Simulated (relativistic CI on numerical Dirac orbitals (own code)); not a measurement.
# What each ingredient does to the levels of Rf⁸⁴⁺

Base calculation: Dirac-Coulomb-Breit CI, KLI orbitals optimised for each configuration, model QED, unscaled Slater integrals.

Configurations in the expansion (outside the closed core [Ne]): 3s²3p⁶3d², 3s²3p⁵3d³, 3s3p⁶3d³, 3s²3p⁶3d4s, 3s²3p⁶3d4p, 3s²3p⁶3d4d, 3s²3p⁵3d²4s, 3s²3p⁶3d4f, 3s²3p⁵3d²4p, 3s²3p⁶4s², 3s²3p⁵3d²4d, 3p⁶3d⁴, 3p⁵3d⁵, 3p⁵3d⁴4s. Double excitations out of closed p, d and f shells are left out; levels of such configurations are missing from the list, as are those of other unlisted configurations, and high levels can miss mixing partners. These lack a partner that the ground configuration has and come out too high: 3s²3p⁵3d²4p, 3s²3p⁵3d²4d.

Variants: (1) P86 correlation estimate; (2) configuration mixing switched off. Shifts of the energy above 3s²3p⁶3d² ³F2, in eV, for the lowest level and the first level of each name with at least 55 % of one term (blank where a level changes its place among those of its configuration and J or its character, or is not in the variant):

```
         Level     Base   Δ(1)   Δ(2)
 3s²3p⁶3d² ³F2     0.00   0.00   0.00
 3s²3p⁶3d² ³P0    40.08   0.00  +0.30
 3s²3p⁶3d² ³F3   362.53   0.00  -0.17
 3s²3p⁶3d² ¹G4   383.39   0.00  -0.09
 3s²3p⁶3d² ³P1   388.51   0.00  +0.25
 3s²3p⁶3d² ³F4   737.10   0.00  -0.20
 3s²3p⁶3d² ¹S0   790.56   0.00  +0.07
3s²3p⁵3d³ ³I°7  1163.59  +0.48  -0.95
```

At this charge energies of transitions that change n are usually good to better than 1 %, and those within a shell (Δn = 0) to a few per cent.

Ionisation energy from the two ground configurations alone: base 12196 eV. The NIST ASD value (theoretical) is 12200 eV.

LS names give the leading component of a level, which can be under half, so a name can repeat, a term be missing and a line seem to break the LS rules.

Timing: 3 timed runs behind this needed 0.9 to 0.94 s of wall time each, on one thread of Arm Neoverse V2. The hosts were shared, so the times are rough.
